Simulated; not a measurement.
Reactions of CH₅ClSn (`[CH3][SnH2][Cl]`).

Program: an electronic-structure code. Geometries: PBE0-D4/def2-TZVP. ΔE: electronic, gas phase. CCSD(T)/CBS adds triple-zeta CCSD(T) − MP2 to the extrapolated MP2 energy (def2 sets, frozen cores). This one scheme is used for every species. def2 core potentials past Kr. For Sn, Zr outer-core shells are correlated without core-valence functions, which leaves a few kJ/mol of doubt a bond. Each species was taken in one conformer, which may not be the lowest.

Problem. Order these by ΔE at CCSD(T)/CBS, lowest first. (Best estimate.)
A. `[CH3][SnH2][Cl]` + `C=C[SiH](O)[SiH2]O` → `O[SiH2][SnH2][Cl]` + `C=C[SiH](C)O`
B. `[CH3][SnH2][Cl]` + `COC=N` → `[CH3][SnH2][O]C=N` + `CCl`
C. `[CH3][SnH2][Cl]` → `[CH3][Sn][Cl]` + H₂
D. `[CH3][SnH2][Cl]` + `[SiH3]C1N[SiH2]1` → `[CH3][SnH]([SiH3])[Cl]` + `C1N[SiH2]1`
E. `[CH3][SnH2][Cl]` + H₂S → `[SH][SnH2][Cl]` + CH₄
F. `[CH3][SnH2][Cl]` + `O=C=[N][Zr]([F])([F])[F]` → `O=C=[N][SnH2][Cl]` + `[CH3][Zr]([F])([F])[F]`
G. `[CH3][SnH2][Cl]` + HCl → `[Cl][SnH2][Cl]` + CH₄
H. `[CH3][SnH2][Cl]` + NH₃ → `[NH2][SnH2][Cl]` + CH₄

Solution. G (-102.6 kJ/mol), E (-76.7 kJ/mol), A (-55.8 kJ/mol), D (-26.5 kJ/mol), H (-16.9 kJ/mol), C (+39.6 kJ/mol), B (+58.2 kJ/mol), F (+113.7 kJ/mol).

Largest T1 diagnostic: 0.018, for `O=C=[N][Zr]([F])([F])[F]`.

Wall times of runs on species here (2 to 14 atoms): PBE0-D4/def2-TZVP relaxation (22 runs), 0.15 to 72 s each on 2 to 4 threads, plus one NVIDIA H100 GPU for one of the runs; PBE0-D4/def2-TZVP vibrational analysis (18 runs), 0.15 s to 5.1 min each on 2 to 4 threads. They ran on various AMD EPYC and Arm Neoverse processors (where recorded). Some hosts and some GPUs were shared with other jobs. The program was a development build.
